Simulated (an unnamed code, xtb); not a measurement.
One start relaxed at several levels (xtb for GFN2-xTB, else the unnamed code in def2-TZVP; the unnamed code runs restricted): C5H4S (intended: SMILES C=C1C=C1C=S), force-field geometry of the drawing.

```xyz
10

C      0.7181    -1.6638     0.7249
C     -0.0963    -0.6789     0.3810
C     -1.3882    -0.0873     0.3499
C     -0.3316     0.5804    -0.2352
C      0.1752     1.7399    -0.9606
S      1.7567     1.8324    -1.3556
H      1.7674    -1.6120     0.4680
H      0.3351    -2.5202     1.2627
H     -2.4387    -0.1302     0.6025
H     -0.4977     2.5398    -1.2375
```
Charge 0, spin multiplicity 1.

Bonds are judged by distance (1.2 times the sum of covalent radii, 1.32 for bridging hydrogen, 1.5 where pieces are held stiffly; atoms across a flat four-ring of two O, N, S or halogen bridges, and doubly bridged s-block atoms, are not joined).

| level | first stationary point | lowering from it (kcal/mol) | final structure | point group | C–C bonds (Å) | C–S bonds (Å) | C–H bonds (Å) | lowest mode (cm⁻¹) | rough cost (core-s, shared machine) |
|---|---|---|---|---|---|---|---|---|---|
| GFN2-xTB | minimum | 0.0 | same bonds | Cs | 1.317 to 1.459 | 1.642 | 1.065 to 1.087 | 85 | - |
| PBE0-D3(BJ) | minimum | 0.0 | same bonds | Cs | [?] | [?] | [?] | [?] | 700 |

**Question.** Estimate the withheld PBE0-D3(BJ) entries.

**Answer.** 
- PBE0-D3(BJ), C–C bonds (Å): 1.327 to 1.437
- PBE0-D3(BJ), C–S bonds (Å): 1.621
- PBE0-D3(BJ), C–H bonds (Å): 1.080 to 1.091
- PBE0-D3(BJ), lowest mode (cm⁻¹): 109

GFN2-xTB: Another start of this set ends 0.42 kcal/mol lower at this level (same bonds; that end against this one: another conformation or arrangement; Cs).
